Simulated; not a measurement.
C₇H₈O₂ (`Cc1ccc(O)c(O)c1`). Total charge 0; spin multiplicity 1. Geometry: relaxed with PBE0-D4/def2-TZVP. It is one conformer, not always the lowest.

```xyz
17

C    -1.528   -0.781    2.010
C    -0.606   -0.347    0.910
C     0.768   -0.308    1.096
C     1.614    0.096    0.069
C     1.091    0.463   -1.152
O     1.832    0.874   -2.225
C    -0.290    0.430   -1.357
O    -0.812    0.789   -2.552
C    -1.121    0.027   -0.329
H    -0.971   -1.033    2.913
H    -2.109   -1.660    1.717
H    -2.241    0.008    2.265
H     1.191   -0.594    2.052
H     2.689    0.123    0.225
H     2.765    0.867   -1.997
H    -0.081    1.035   -3.131
H    -2.190    0.010   -0.514
```

Question: What is the dipole moment at r2SCAN/def2-TZVPP? (Estimate.)

Answer: The calculation gave: 2.15 D, with components (2.13, 0.06, 0.29) D in this frame, pointing from negative to positive charge.

Question: And with PBE, B3LYP, ωB97M-V? (An estimate is asked.)

Answer: the program gave: PBE 2.12 D, B3LYP 2.19 D, ωB97M-V 2.20 D.

Question: Give the Mulliken charges with r2SCAN, B3LYP, ωB97M-V in def2-TZVPP. (Estimate.)

Answer: Computed: 
```json
{"atom": "C1", "r2SCAN": "-0.13", "B3LYP": "-0.24", "ωB97M-V": "-0.30"}
{"atom": "C2", "r2SCAN": "0.08", "B3LYP": "0.04", "ωB97M-V": "0.01"}
{"atom": "C3", "r2SCAN": "-0.16", "B3LYP": "-0.17", "ωB97M-V": "-0.15"}
{"atom": "C4", "r2SCAN": "-0.11", "B3LYP": "-0.14", "ωB97M-V": "-0.12"}
{"atom": "C5", "r2SCAN": "0.21", "B3LYP": "0.18", "ωB97M-V": "0.18"}
{"atom": "O6", "r2SCAN": "-0.36", "B3LYP": "-0.34", "ωB97M-V": "-0.33"}
{"atom": "C7", "r2SCAN": "0.18", "B3LYP": "0.17", "ωB97M-V": "0.14"}
{"atom": "O8", "r2SCAN": "-0.31", "B3LYP": "-0.30", "ωB97M-V": "-0.29"}
{"atom": "C9", "r2SCAN": "-0.19", "B3LYP": "-0.18", "ωB97M-V": "-0.13"}
{"atom": "H10", "r2SCAN": "0.04", "B3LYP": "0.07", "ωB97M-V": "0.09"}
{"atom": "H11", "r2SCAN": "0.06", "B3LYP": "0.09", "ωB97M-V": "0.12"}
{"atom": "H12", "r2SCAN": "0.06", "B3LYP": "0.09", "ωB97M-V": "0.12"}
{"atom": "H13", "r2SCAN": "0.08", "B3LYP": "0.11", "ωB97M-V": "0.10"}
{"atom": "H14", "r2SCAN": "0.07", "B3LYP": "0.09", "ωB97M-V": "0.09"}
{"atom": "H15", "r2SCAN": "0.21", "B3LYP": "0.20", "ωB97M-V": "0.18"}
{"atom": "H16", "r2SCAN": "0.21", "B3LYP": "0.20", "ωB97M-V": "0.19"}
{"atom": "H17", "r2SCAN": "0.08", "B3LYP": "0.11", "ωB97M-V": "0.10"}
```

B3LYP here is the variant with VWN-RPA as its local correlation; programs differ in this.

Wall times of runs on this molecule (17 atoms): PBE0-D4/def2-TZVPP single point, 9.5 s; B97M-V/def2-TZVPP single point, 11 s; wB97M-V/def2-TZVPP single point, 12 s; PBE0-D4/def2-TZVP relaxation, 1.7 min. They ran on one NVIDIA H100 GPU, with 2 threads of AMD EPYC 7R13. The hosts and some GPUs were shared, and the program was a development build.
